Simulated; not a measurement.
Reactions of `[OH][Al]([SH])[O][SiH3]`.

Isolated molecules relaxed with PBE0-D4/def2-TZVP; ΔE leaves out vibrations. CCSD(T)/CBS adds triple-zeta CCSD(T) − MP2 to the extrapolated MP2 energy (def2 sets, frozen cores). This one scheme is used for every species. Functionals use def2-TZVPP. def2 core potentials past Kr. For In, Zr outer-core shells are correlated without core-valence functions, which leaves a few kJ/mol of doubt a bond. Each species was taken in one conformer, which may not be the lowest.

```tsv
reaction	r2SCAN-D4 (eV)	CCSD/CBS(def2) (eV)	CCSD(T)/CBS(def2) (eV)
`[OH][Al]([SH])[O][SiH3]` + `[F][AlH2]` → `[OH][Al]([SH])[AlH][F]` + `O[SiH3]`	1.51	1.54	1.51
`[OH][Al]([SH])[O][SiH3]` + H₂S → `[SiH3][O][Al]([SH])[SH]` + H₂O	0.23	0.24	0.21
`[OH][Al]([SH])[O][SiH3]` + `[NH2][In]([F])[SH]` → `[NH2][Al]([OH])[SH]` + `[F][In]([SH])[O][SiH3]`	0.45	0.44	0.43
`[OH][Al]([SH])[O][SiH3]` + `F[SiH]([SiH3])Cl` → `F[Si]([SiH3])([SiH3])Cl` + `[OH][Al]([OH])[SH]`	1.09	1.21	1.16
`[OH][Al]([SH])[O][SiH3]` + `C[N](C)[Zr]([NH2])([F])[Cl]` → `[OH][Al]([SH])[Cl]` + `C[N](C)[Zr]([NH2])([F])[O][SiH3]`	0.16	0.13	0.13
`[OH][Al]([SH])[O][SiH3]` + H₂ → `[OH][AlH][SH]` + `O[SiH3]`	1.49	1.45	1.46
`[OH][Al]([SH])[O][SiH3]` + H–F → `[F][Al]([SH])[O][SiH3]` + H₂O	-0.50	-0.51	-0.50
`[OH][Al]([SH])[O][SiH3]` + CH₃OH → `C[O][Al]([OH])[O][SiH3]` + H₂S	-0.18	-0.21	-0.19
`[OH][Al]([SH])[O][SiH3]` + `O[SiH](F)[SiH3]` → `[OH][Al]([F])[O][SiH3]` + `O[SiH]([SiH3])S`	0.15	0.15	0.13
`[OH][Al]([SH])[O][SiH3]` → `[OH][Al]([OH])[SH]` + `[SiH2]`	3.78	3.58	3.59
```

Largest T1 diagnostic: 0.016, for `C[N](C)[Zr]([NH2])([F])[Cl]`.

Wall-clock times of runs on species here (2 to 19 atoms): PBE0-D4/def2-TZVPP single point (26 runs), 0.05 to 6.5 s each on 2 to 4 threads, plus one NVIDIA H100 GPU for 3 of the runs; PBE0-D4/def2-TZVP vibrational analysis (22 runs), 0.15 s to 5 min each on 2 to 4 threads, plus one NVIDIA H100 GPU for one of the runs. They ran on various AMD EPYC and Arm Neoverse processors (where recorded). Some hosts and some GPUs were shared, and the program was a development build.
